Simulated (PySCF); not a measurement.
From one molecule to another.

First species: C7H11NO.
InChI=1S/C7H11NO/c1-5-6(2)7(9)8(3)4/h5H,1-2H2,3-4H3

Second species: C6H16P2.
SMILES with atom numbers: `[CH3:1][CH:2]([CH3:3])[CH2:4][PH:5][P:6]([CH3:7])[CH3:8]` (hydrogens: H9, H10, H11 on C1; H12 on C2; H13, H14, H15 on C3; H16, H17 on C4; H18 on P5; H19, H20, H21 on C7; H22, H23, H24 on C8)

Levels: PBE0/pcSseg-1 for dipole moment, HOMO energy, LUMO energy and HOMO–LUMO gap; GFN2-xTB for rotational constant A and rotational constant C. Geometries: GFN2-xTB. All species are isolated and taken at one optimised geometry, non-relativistic unless stated. Electronic properties by PySCF.

Dipoles, sizes and rotational constants follow the conformer. The torsions of the flexible species, by atom-mapped SMILES:
- `[CH2:1]=[CH:2][C:3](=[CH2:4])[C:5](=[O:6])[N:7]([CH3:8])[CH3:9]`: C1–C2–C3–C4 -177°, C2–C3–C5–O6 -97°, C3–C5–N7–C8 2°
- `[CH3:1][CH:2]([CH3:3])[CH2:4][PH:5][P:6]([CH3:7])[CH3:8]`: C1–C2–C4–P5 -63°, C2–C4–P5–P6 -151°, C4–P5–P6–C7 175°

Q: Which has the higher rotational constant A?

A: The second: 2.985 GHz against 2.205 GHz, a difference of 0.780 GHz.

Q: Which has the higher HOMO–LUMO gap?

A: The second: 6.36 eV against 5.76 eV, a difference of 0.60 eV.

Q: Which of the two has the higher dipole moment, and by how much?

A: The first: 3.90 D against 0.33 D, a difference of 3.57 D.

Q: Which of the two has the higher LUMO energy, and by how much?

A: The second: 0.26 eV against -1.04 eV, a difference of 1.30 eV.

Q: Which of the two has the higher HOMO energy, and by how much?

A: The second: -6.10 eV against -6.80 eV, a difference of 0.70 eV.

Q: Which of the two has the higher rotational constant C, and by how much?

A: The first: 1.210 GHz against 0.572 GHz, a difference of 0.638 GHz.

On the first: A dipole of 3.90 D is allowed in C1, and pure rotational transitions are dipole-allowed. In atomic units the dipole is 1.53 e·bohr (1 au = 2.5417 D).

On the second: The dipole matches unit charges of opposite sign 0.07 Å apart (1 e·Å = 4.8032 D).

Run times: of two timed runs behind this (PBE0/pcSseg-1 NMR shielding; inputs of 20 to 24 atoms), the shorter took 53 s of wall time and the longer 64 s, on one thread (processor not recorded).
